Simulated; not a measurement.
Nudged elastic band run: F$_{3}$H$_{6}$NOSiZr

Input:

```yaml
crystal:
  periodic: [false, false, false]
  atoms:
    - { symbol: Zr, position_ang: [0.04298, -0.063382, 0.257326] }
    - { symbol: O, position_ang: [-0.605921, -0.158303, 2.114167] }
    - { symbol: H, position_ang: [-1.242148, 0.398102, 2.593882] }
    - { symbol: F, position_ang: [1.844038, 0.614222, -0.00676] }
    - { symbol: F, position_ang: [-0.992672, 1.447604, -0.349291] }
    - { symbol: F, position_ang: [-0.587994, -1.449695, -0.941747] }
    - { symbol: "N", position_ang: [1.314484, -2.005188, 1.134329] }
    - { symbol: H, position_ang: [1.05852, -2.801863, 0.53289] }
    - { symbol: Si, position_ang: [3.102163, -1.823678, 1.321148] }
    - { symbol: H, position_ang: [3.683401, -3.040271, 1.993059] }
    - { symbol: H, position_ang: [3.68387, -1.690932, -0.049888] }
    - { symbol: H, position_ang: [3.342463, -0.624286, 2.180999] }
    - { symbol: H, position_ang: [0.837616, -2.146932, 2.038288] }
basis:
  gaussian: { orbitals: def2-SVP }
hamiltonian:
  xc: pbe
neb:
  order_check: false
  images: 5
  f_tol: 0.03
  max_iterations: 60
  final_atoms:
    - { symbol: Zr, position_ang: [0.31609153, -0.55759267, -0.13980303] }
    - { symbol: O, position_ang: [-0.86465169, -0.5948495, 1.9816527] }
    - { symbol: H, position_ang: [-0.86692212, 0.31403773, 2.34428561] }
    - { symbol: F, position_ang: [1.35185248, -0.33666223, -1.74657101] }
    - { symbol: F, position_ang: [0.39234028, 1.27700322, 0.49041458] }
    - { symbol: F, position_ang: [-1.30650607, -1.31983568, -0.82868248] }
    - { symbol: "N", position_ang: [1.47140666, -1.9147721, 0.93476574] }
    - { symbol: H, position_ang: [1.19671429, -2.90823031, 0.92245243] }
    - { symbol: Si, position_ang: [3.12964103, -1.64408582, 1.46609963] }
    - { symbol: H, position_ang: [4.15547591, -2.37217377, 0.63592126] }
    - { symbol: H, position_ang: [3.3595622, -0.16049129, 1.34675759] }
    - { symbol: H, position_ang: [3.338302, -2.04504639, 2.90755133] }
    - { symbol: H, position_ang: [-0.1925065, -1.0819032, 2.50355765] }
  initial_path:
    images:
      - { positions_ang: [[0.04298, -0.063382, 0.257326], [-0.605921, -0.158303, 2.114167], [-1.242148, 0.398102, 2.593882], [1.844038, 0.614222, -0.00676], [-0.992672, 1.447604, -0.349291], [-0.587994, -1.449695, -0.941747], [1.314484, -2.005188, 1.134329], [1.05852, -2.801863, 0.53289], [3.102163, -1.823678, 1.321148], [3.683401, -3.040271, 1.993059], [3.68387, -1.690932, -0.049888], [3.342463, -0.624286, 2.180999], [0.837616, -2.146932, 2.038288]] }
      - { positions_ang: [[0.03373958, -0.04349771, 0.16423711], [-0.41550397, -0.10877445, 2.20862361], [-1.14458235, 0.16651949, 2.63429531], [1.86120479, 0.41199735, -0.21869115], [-0.96576644, 1.50132194, -0.46503608], [-0.69036263, -1.50732639, -0.86255667], [1.31599219, -1.99952112, 1.02012702], [1.00080956, -2.85294139, 0.60975269], [3.07109839, -1.80484536, 1.35749017], [3.69478131, -3.0411471, 1.79054839], [3.69469427, -1.39043096, 0.16954493], [3.21185179, -0.84673777, 2.39041445], [0.8128435, -1.82921855, 2.01965221]] }
      - { positions_ang: [[0.02449916, -0.02361341, 0.07114823], [-0.22508694, -0.0592459, 2.30308021], [-1.0470167, -0.06506301, 2.67470862], [1.87837158, 0.20977271, -0.4306223], [-0.93886088, 1.55503988, -0.58078115], [-0.79273126, -1.56495777, -0.78336634], [1.31750038, -1.99385423, 0.90592505], [0.94309913, -2.90401978, 0.68661538], [3.04003378, -1.78601272, 1.39383234], [3.70616162, -3.0420232, 1.58803778], [3.70551855, -1.08992993, 0.38897787], [3.08124059, -1.06918953, 2.59982989], [0.78807101, -1.5115051, 2.00101643]] }
      - { positions_ang: [[0.01525873, -0.00372912, -0.02194066], [-0.03466991, -0.00971735, 2.39753682], [-0.94945106, -0.29664552, 2.71512193], [1.89553837, 0.00754806, -0.64255344], [-0.91195532, 1.60875782, -0.69652623], [-0.89509989, -1.62258916, -0.70417602], [1.31900857, -1.98818735, 0.79172307], [0.88538869, -2.95509817, 0.76347807], [3.00896917, -1.76718008, 1.43017451], [3.71754193, -3.0428993, 1.38552717], [3.71634282, -0.78942889, 0.6084108], [2.95062938, -1.2916413, 2.80924534], [0.76329851, -1.19379165, 1.98238064]] }
      - { positions_ang: [[0.11553633, -0.1883503, -0.06122811], [-0.3113305, -0.2047614, 2.25890878], [-0.92194141, -0.09308443, 2.59150983], [1.71430974, -0.1071887, -1.0105593], [-0.47719012, 1.49817296, -0.30087929], [-1.03223528, -1.52167134, -0.74567817], [1.36980793, -1.9637156, 0.83940396], [0.98916389, -2.93947555, 0.81646952], [3.04919313, -1.72614866, 1.44214955], [3.86351993, -2.81932412, 1.13565853], [3.59741595, -0.57978302, 0.85452639], [3.07985358, -1.54277633, 2.842014], [0.44469684, -1.1564955, 2.15610631]] }
      - { positions_ang: [[0.21581393, -0.37297148, -0.10051557], [-0.5879911, -0.39980545, 2.12028074], [-0.89443177, 0.11047665, 2.46789772], [1.53308111, -0.22192546, -1.37856515], [-0.04242492, 1.38758809, 0.09476764], [-1.16937068, -1.42075351, -0.78718032], [1.4206073, -1.93924385, 0.88708485], [1.09293909, -2.92385293, 0.86946098], [3.08941708, -1.68511724, 1.45412459], [4.00949792, -2.59574895, 0.8857899], [3.47848907, -0.37013715, 1.10064199], [3.20907779, -1.79391136, 2.87478266], [0.12609517, -1.11919935, 2.32983198]] }
      - { positions_ang: [[0.31609153, -0.55759267, -0.13980303], [-0.86465169, -0.5948495, 1.9816527], [-0.86692212, 0.31403773, 2.34428561], [1.35185248, -0.33666223, -1.74657101], [0.39234028, 1.27700322, 0.49041458], [-1.30650607, -1.31983568, -0.82868248], [1.47140666, -1.9147721, 0.93476574], [1.19671429, -2.90823031, 0.92245243], [3.12964103, -1.64408582, 1.46609963], [4.15547591, -2.37217377, 0.63592126], [3.3595622, -0.16049129, 1.34675759], [3.338302, -2.04504639, 2.90755133], [-0.1925065, -1.0819032, 2.50355765]] }
```

Command:

```bash
$ dft run input.yaml --threads 4 --pin off --max-ram 5120MiB --backend cpu --events-out ev --progress --plain --runs-dir out
```

Output, in part (warnings, iteration lines, the closing report on the highest movable image, with atoms numbered from 0):

```
NEB end point (image 0): max|allowed force component| = 2.426e-2 eV/Å (the criterion of neb.relax_end_points is 1.000e-2)
NEB end point (image 6): max|allowed force component| = 1.880e-2 eV/Å (the criterion of neb.relax_end_points is 1.000e-2)
NEB iter   1: max|band force component| = 3.312e1 eV/Å  barrier→ = 6.4919 eV  barrier← = 5.7490 eV  Δτ_max = 0.2000 Å  (225 SCF iters)
NEB iter   2: max|band force component| = 2.306e0 eV/Å  barrier→ = 1.5995 eV  barrier← = 0.8567 eV  Δτ_max = 0.2000 Å  (178 SCF iters)
NEB iter   3: max|band force component| = 1.481e0 eV/Å  barrier→ = 1.0360 eV  barrier← = 0.2931 eV  Δτ_max = 0.2000 Å  (174 SCF iters)
NEB iter   4: max|band force component| = 9.996e-1 eV/Å  barrier→ = 0.9951 eV  barrier← = 0.2522 eV  Δτ_max = 0.1959 Å  (161 SCF iters)
NEB iter   5: max|band force component| = 9.650e-1 eV/Å  barrier→ = 0.9597 eV  barrier← = 0.2169 eV  Δτ_max = 0.1988 Å  (157 SCF iters)
NEB iter   6: max|band force component| = 1.101e0 eV/Å  barrier→ = 0.8757 eV  barrier← = 0.1328 eV  Δτ_max = 0.1009 Å  (155 SCF iters)
NEB iter   7: max|band force component| = 4.033e0 eV/Å  barrier→ = 1.0017 eV  barrier← = 0.2588 eV  Δτ_max = 0.0501 Å  (151 SCF iters)
NEB iter   8: max|band force component| = 1.129e0 eV/Å  barrier→ = 0.8320 eV  barrier← = 0.0891 eV  Δτ_max = 0.1001 Å  (148 SCF iters)
NEB iter   9: max|band force component| = 7.339e-1 eV/Å  barrier→ = 0.8288 eV  barrier← = 0.0860 eV  Δτ_max = 0.1004 Å  (150 SCF iters)
NEB iter  10: max|band force component| = 5.196e-1 eV/Å  barrier→ = 0.8262 eV  barrier← = 0.0833 eV  Δτ_max = 0.0998 Å  (151 SCF iters)
NEB iter  11: max|band force component| = 4.614e-1 eV/Å  barrier→ = 0.8226 eV  barrier← = 0.0797 eV  CI = image 5  Δτ_max = 0.0998 Å  (149 SCF iters)
NEB iter  12: max|band force component| = 1.413e0 eV/Å  barrier→ = 0.8816 eV  barrier← = 0.1387 eV  CI = image 5  Δτ_max = 0.0501 Å  (152 SCF iters)
NEB iter  13: max|band force component| = 1.310e0 eV/Å  barrier→ = 0.8854 eV  barrier← = 0.1425 eV  CI = image 5  Δτ_max = 0.1004 Å  (153 SCF iters)
NEB iter  14: max|band force component| = 9.169e-1 eV/Å  barrier→ = 0.8889 eV  barrier← = 0.1461 eV  CI = image 5  Δτ_max = 0.1419 Å  (151 SCF iters)
NEB iter  15: max|band force component| = 2.438e-1 eV/Å  barrier→ = 0.9041 eV  barrier← = 0.1612 eV  CI = image 5  Δτ_max = 0.0730 Å  (151 SCF iters)
NEB iter  16: max|band force component| = 1.607e-1 eV/Å  barrier→ = 0.9076 eV  barrier← = 0.1647 eV  CI = image 5  Δτ_max = 0.2000 Å  (151 SCF iters)
NEB iter  17: max|band force component| = 1.972e-1 eV/Å  barrier→ = 0.9031 eV  barrier← = 0.1602 eV  CI = image 5  Δτ_max = 0.1009 Å  (158 SCF iters)
NEB iter  18: max|band force component| = 2.071e-1 eV/Å  barrier→ = 0.9002 eV  barrier← = 0.1573 eV  CI = image 5  Δτ_max = 0.0501 Å  (150 SCF iters)
NEB iter  19: max|band force component| = 2.136e-1 eV/Å  barrier→ = 0.8992 eV  barrier← = 0.1564 eV  CI = image 5  Δτ_max = 0.0250 Å  (148 SCF iters)
NEB iter  20: max|band force component| = 1.230e-1 eV/Å  barrier→ = 0.8987 eV  barrier← = 0.1558 eV  CI = image 5  Δτ_max = 0.0250 Å  (148 SCF iters)
NEB iter  21: max|band force component| = 5.229e-2 eV/Å  barrier→ = 0.8985 eV  barrier← = 0.1556 eV  CI = image 5  Δτ_max = 0.0502 Å  (151 SCF iters)
NEB iter  22: max|band force component| = 6.707e-2 eV/Å  barrier→ = 0.8984 eV  barrier← = 0.1555 eV  CI = image 5  Δτ_max = 0.0251 Å  (150 SCF iters)
NEB iter  23: max|band force component| = 6.510e-2 eV/Å  barrier→ = 0.8983 eV  barrier← = 0.1554 eV  CI = image 5  Δτ_max = 0.0251 Å  (151 SCF iters)
NEB iter  24: max|band force component| = 5.209e-2 eV/Å  barrier→ = 0.8983 eV  barrier← = 0.1554 eV  CI = image 5  Δτ_max = 0.0251 Å  (138 SCF iters)
NEB iter  25: max|band force component| = 4.428e-2 eV/Å  barrier→ = 0.8983 eV  barrier← = 0.1554 eV  CI = image 5  Δτ_max = 0.0251 Å  (137 SCF iters)
NEB iter  26: max|band force component| = 4.318e-2 eV/Å  barrier→ = 0.8982 eV  barrier← = 0.1554 eV  CI = image 5  Δτ_max = 0.0501 Å  (142 SCF iters)
NEB iter  27: max|band force component| = 4.386e-2 eV/Å  barrier→ = 0.8982 eV  barrier← = 0.1554 eV  CI = image 5  Δτ_max = 0.1005 Å  (142 SCF iters)
NEB iter  28: max|band force component| = 4.574e-2 eV/Å  barrier→ = 0.8982 eV  barrier← = 0.1554 eV  CI = image 5  Δτ_max = 0.0501 Å  (139 SCF iters)
NEB iter  29: max|band force component| = 4.630e-2 eV/Å  barrier→ = 0.8982 eV  barrier← = 0.1554 eV  CI = image 5  Δτ_max = 0.0250 Å  (143 SCF iters)
NEB iter  30: max|band force component| = 3.817e-2 eV/Å  barrier→ = 0.8982 eV  barrier← = 0.1554 eV  CI = image 5  Δτ_max = 0.0250 Å  (139 SCF iters)
NEB iter  31: max|band force component| = 3.247e-2 eV/Å  barrier→ = 0.8982 eV  barrier← = 0.1554 eV  CI = image 5  Δτ_max = 0.0251 Å  (137 SCF iters)
NEB iter  32: max|band force component| = 2.724e-2 eV/Å  barrier→ = 0.8982 eV  barrier← = 0.1554 eV  CI = image 5  Δτ_max = 0.0000 Å  (299 SCF iters)
Total energy: -20925.36481540 eV, -768.9929732442 hartree
Atom 0 at     0.159798    -0.508345    -0.137312 Å, force     0.000090     0.000188     0.000283 eV/Å
Atom 1 at    -0.561473    -0.490170     1.969193 Å, force     0.000158    -0.000021     0.000165 eV/Å
Atom 2 at    -0.589702     0.272678     2.574993 Å, force    -0.000181    -0.000005    -0.000114 eV/Å
Atom 3 at     1.629963    -0.552780    -1.378168 Å, force    -0.000063    -0.000027    -0.000074 eV/Å
Atom 4 at     0.003798     1.405639    -0.030058 Å, force     0.000065    -0.000071    -0.000123 eV/Å
Atom 5 at    -1.294837    -1.389787    -1.014310 Å, force    -0.000052    -0.000034    -0.000022 eV/Å
Atom 6 at     1.271445    -1.872879     1.242520 Å, force     0.000039     0.000050    -0.000104 eV/Å
Atom 7 at     1.032008    -2.872809     1.150658 Å, force     0.000000    -0.000048     0.000016 eV/Å
Atom 8 at     3.003775    -1.618638     1.526373 Å, force    -0.000148     0.000294     0.000068 eV/Å
Atom 9 at     3.869518    -2.228039     0.458973 Å, force     0.000011    -0.000042     0.000063 eV/Å
Atom 10 at     3.195598    -0.124751     1.536500 Å, force     0.000017    -0.000039    -0.000036 eV/Å
Atom 11 at     3.431572    -2.170296     2.862119 Å, force    -0.000021    -0.000150    -0.000053 eV/Å
Atom 12 at     0.329337    -1.194426     2.056922 Å, force     0.000083    -0.000095    -0.000068 eV/Å
Dipole moment:     0.054175    -0.234582     0.670010 e Å
```

It converged. A vibrational analysis at the climbing image gives one clearly imaginary mode, 577i cm⁻¹: a first-order saddle point. The orbitals stay closed-shell, which can raise the energy where a bond breaks towards radicals; this wasn't checked here.

Final band (atoms are numbered from 1 in the order of the input):

```json
{"image": "0", "path coordinate (Å)": "0.00", "energy (kJ/mol)": "0.0", "N7–H13 (Å)": "1.03", "O2–H13 (Å)": "2.46"}
{"image": "1", "path coordinate (Å)": "1.74", "energy (kJ/mol)": "4.2", "N7–H13 (Å)": "1.03", "O2–H13 (Å)": "2.90"}
{"image": "2", "path coordinate (Å)": "3.49", "energy (kJ/mol)": "5.4", "N7–H13 (Å)": "1.03", "O2–H13 (Å)": "3.07"}
{"image": "3", "path coordinate (Å)": "5.22", "energy (kJ/mol)": "6.4", "N7–H13 (Å)": "1.03", "O2–H13 (Å)": "2.91"}
{"image": "4", "path coordinate (Å)": "6.96", "energy (kJ/mol)": "6.7", "N7–H13 (Å)": "1.03", "O2–H13 (Å)": "2.17"}
{"image": "5", "path coordinate (Å)": "8.69", "energy (kJ/mol)": "86.7", "N7–H13 (Å)": "1.42", "O2–H13 (Å)": "1.14"}
{"image": "6", "path coordinate (Å)": "10.08", "energy (kJ/mol)": "71.7", "N7–H13 (Å)": "2.43", "O2–H13 (Å)": "0.98"}
```

The run took 2.5 min on 4 threads of AMD EPYC 9R45 96-Core Processor (Zen 5), with other jobs on the host, peak memory 0.24 GiB.
